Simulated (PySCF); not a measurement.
Job file and geometry (Å, from GFN2-xTB) of an NMR shielding run on `InChI=1S/C4H15NSeSi2/c1-5(2)7-4-8-6-3/h4,7-8H2,1-3H3`, GIAO PBE0/pcSseg-1 NMR shielding, non-relativistic, gas phase (PySCF); density fitting, a coarse starting grid and PySCF grid level 2 are the driver's defaults:

```
$ OMP_NUM_THREADS=1 python probes_run.py task.json out

{"job": {"kind": "nmr", "xc": "PBE0", "basis": "pcSseg-1"}, "charge": 0, "multiplicity": 1}
C      4.780195     0.276399    -0.633365
Se     2.884545     0.576952    -1.013578
Si     2.083310    -0.166438     0.984889
C      0.254264     0.277805     1.085191
Si    -0.732907    -0.317810    -0.425222
N     -2.402637    -0.250681    -0.017519
C     -2.988987     0.836651     0.725642
C     -3.361456    -0.888694    -0.881401
H      4.935934    -0.774047    -0.404471
H      5.080081     0.896859     0.206700
H      5.341032     0.552077    -1.521834
H      2.322135    -1.610571     1.059886
H      2.879664     0.488917     2.032073
H     -0.149718    -0.151325     1.999210
H      0.166348     1.359271     1.177398
H     -0.317580     0.484910    -1.590814
H     -0.483428    -1.740038    -0.688098
H     -2.250936     1.269202     1.394259
H     -3.827206     0.464516     1.322314
H     -3.368622     1.625444     0.064495
H     -3.734560    -0.204185    -1.652801
H     -2.899032    -1.739725    -1.372266
H     -4.215189    -1.238504    -0.294732
```

Task: What does the program print?

Result: 
```
coarse grid: 83080 points
cycle   1  E = -3195.6256836834  dE = -5.178e-01  |g| = 7.873e-01  |ddm| = 4.288e+00
cycle   2  E = -3195.6090750787  dE =  1.661e-02  |g| = 6.415e-01  |ddm| = 1.021e+00
cycle   3  E = -3195.6797882879  dE = -7.071e-02  |g| = 1.970e-01  |ddm| = 7.502e-01
cycle   4  E = -3195.6884402438  dE = -8.652e-03  |g| = 4.278e-02  |ddm| = 2.163e-01
cycle   5  E = -3195.6887374331  dE = -2.972e-04  |g| = 1.278e-02  |ddm| = 4.193e-02
cycle   6  E = -3195.6887744604  dE = -3.703e-05  |g| = 1.941e-03  |ddm| = 1.175e-02
cycle   7  E = -3195.6887752321  dE = -7.717e-07  |g| = 8.067e-04  |ddm| = 2.524e-03
final grid: 173336 points
cycle   8  E = -3195.6887794563  dE =  4.447e-08  |g| = 1.038e-03  |ddm| = 2.331e-03
cycle   9  E = -3195.6887792469  dE =  2.094e-07  |g| = 1.374e-03  |ddm| = 2.427e-03
cycle  10  E = -3195.6887797353  dE = -4.884e-07  |g| = 1.301e-04  |ddm| = 1.427e-03
cycle  11  E = -3195.6887797389  dE = -3.610e-09  |g| = 1.111e-05  |ddm| = 1.040e-04
cycle  12  E = -3195.6887797389  dE = -2.274e-11  |g| = 4.479e-06  |ddm| = 1.697e-05
converged SCF energy = -3195.6887797389

GIAO shielding tensors (ppm)
atom      isotropic    diamagn.    paramagn.     s11        s22        s33       span
  0 C      176.641     246.562     -69.921    164.044    172.400    193.479     29.435
  1 Se    2108.807    3005.381    -896.574   1825.648   1879.901   2620.871    795.222
  2 Si     373.368     881.017    -507.648    336.896    353.955    429.253     92.357
  3 C      192.585     262.416     -69.831    181.835    189.242    206.678     24.843
  4 Si     378.636     884.355    -505.719    322.282    365.713    447.913    125.632
  5 N      249.001     329.846     -80.845    223.497    250.300    273.207     49.711
  6 C      147.467     245.506     -98.038    124.524    133.243    184.635     60.111
  7 C      145.035     242.710     -97.675    121.487    127.186    186.433     64.946
  8 H       29.815      28.230       1.585     22.955     27.505     38.986     16.032
  9 H       29.839      27.896       1.943     23.189     27.398     38.930     15.741
 10 H       29.960      27.501       2.458     23.318     26.704     39.858     16.540
 11 H       26.664      30.455      -3.791     22.764     24.902     32.327      9.562
 12 H       26.606      29.961      -3.355     22.220     25.185     32.414     10.194
 13 H       31.599      34.216      -2.617     25.388     29.893     39.516     14.129
 14 H       31.139      34.980      -3.841     25.834     30.585     36.999     11.165
 15 H       26.961      33.488      -6.527     21.136     28.053     31.696     10.560
 16 H       27.109      33.573      -6.463     22.540     27.945     30.843      8.304
 17 H       28.902      31.899      -2.998     22.826     30.613     33.267     10.441
 18 H       29.341      29.190       0.152     25.176     26.412     36.436     11.260
 19 H       29.458      29.805      -0.347     25.246     26.831     36.296     11.050
 20 H       29.270      28.119       1.151     24.650     26.926     36.233     11.583
 21 H       28.847      29.586      -0.739     24.026     27.544     34.970     10.944
 22 H       29.180      27.685       1.494     24.621     26.417     36.501     11.880
```

Relativistic effects, spin–orbit coupling among them, are left out; they matter for Se and for the light atoms bonded to it.

Size and cost of the density-fitted run: 249 basis functions, 2.5 min wall time on 1 thread of an Arm Neoverse N1, shared host; peak memory 1.1 GiB.
